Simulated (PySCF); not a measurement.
C₂H₉AlFN, neutral, multiplicity 1.

```xyz
14

Al    -0.1394     0.1567     0.1438
F      0.5268     1.6612    -0.2819
C      0.3792    -0.5130     1.9188
H     -0.1751     0.0104     2.7169
H      1.4508    -0.3581     2.1342
H      0.1673    -1.5886     2.0526
C     -1.9130    -0.2172    -0.6194
H     -2.7016     0.3319    -0.0766
H     -2.1893    -1.2851    -0.5645
H     -1.9934     0.0910    -1.6764
N      1.1020    -0.9276    -1.1027
H      0.9590    -1.9370    -1.0577
H      2.0780    -0.7414    -0.8670
H      0.9643    -0.6373    -2.0720
```

Geometry optimised at PBE0-D3(BJ)/def2-SVP. The structure was generated by enumeration; whether it is a known compound was not checked.

Calculation: PBE/pcSseg-1 run with PySCF. Non-relativistic, no solvent.

Question: Give the absolute GIAO shielding of each atom: isotropic value and principal components (ppm). (An estimate is asked for; the answer gives what the named calculation found.)

Answer: 
```
atom  σ(iso)    σ11    σ22    σ33   span
----  ------  -----  -----  -----  -----
Al1    403.2  330.5  391.5  487.6  157.1
F2     348.3  296.8  343.7  404.5  107.8
C3     194.4  190.5  193.9  198.7    8.3
H4      31.8   27.7   28.8   39.0   11.3
H5      32.2   28.0   29.6   39.0   11.0
H6      32.4   28.5   29.8   38.8   10.3
C7     194.4  190.5  193.8  198.7    8.2
H8      31.8   27.7   28.8   39.0   11.3
H9      32.4   28.5   29.8   38.8   10.3
H10     32.2   28.0   29.5   39.0   11.0
N11    225.3  221.6  225.2  229.0    7.3
H12     30.0   25.0   26.0   39.0   14.0
H13     29.7   24.4   25.9   38.8   14.4
H14     29.7   24.3   26.0   38.8   14.5
```
